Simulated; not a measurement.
Mean bond length (Å) of eight boron compounds: PBE-D3(BJ) beside PBE0-D3(BJ), computed with an electronic-structure code for isolated molecules in the bases named; differences from unrounded values. The eight are the first of their class met in an unordered collection, after screening for sound electronic states; none was chosen by its value. Each level has its own optimised geometry.

| molecule | basis | PBE0-D3(BJ) |
|---|---|---|
| B(H)(Me)2(SH2) (C2H9BS), SMILES CBC.S (of its parts, which are bonded in the computed structure), neutral, multiplicity 1 | def2-SVP | 1.323 |
| B(Br)(vinyl)(NH2) (C2H5BBrN), SMILES C=CB(N)Br | def2-SVP | 1.283 |
| B(AsH2)(Me)2 (C2H8AsB), SMILES CB(C)[AsH2] | def2-SVP | 1.348 |
| BClBr2, SMILES ClB(Br)Br | def2-SVP | 1.847 |
| B(CCH)(Me)(OMe) (C₄H₇BO), SMILES C#CB(C)OC | def2-SVP | 1.231 |
| C₃H₇B, SMILES BCC=C | def2-SVP | 1.231 |
| B(H)(Br)(OEt) (C2H6BBrO), SMILES CCOBBr | def2-SVP | 1.289 |
| C3H4BCl, SMILES C#CB(C)Cl | def2-SVP | 1.306 |

Estimate the PBE-D3(BJ) values and say how PBE-D3(BJ) differs from PBE0-D3(BJ) over the set. (Estimate from the structure and the level; the computed values follow.)


| molecule | PBE-D3(BJ) | difference |
|---|---|---|
| B(H)(Me)2(SH2) (C2H9BS), SMILES CBC.S (of its parts, which are bonded in the computed structure), neutral, multiplicity 1 | 1.331 | 0.007 |
| B(Br)(vinyl)(NH2) (C2H5BBrN), SMILES C=CB(N)Br | 1.291 | 0.009 |
| B(AsH2)(Me)2 (C2H8AsB), SMILES CB(C)[AsH2] | 1.357 | 0.009 |
| BClBr2, SMILES ClB(Br)Br | 1.859 | 0.012 |
| B(CCH)(Me)(OMe) (C₄H₇BO), SMILES C#CB(C)OC | 1.240 | 0.009 |
| C₃H₇B, SMILES BCC=C | 1.239 | 0.008 |
| B(H)(Br)(OEt) (C2H6BBrO), SMILES CCOBBr | 1.299 | 0.010 |
| C3H4BCl, SMILES C#CB(C)Cl | 1.314 | 0.008 |
PBE-D3(BJ) lies below PBE0-D3(BJ) in 0 and above it in 8 of the eight; the mean signed difference is 0.009 and the largest 0.012 Å.
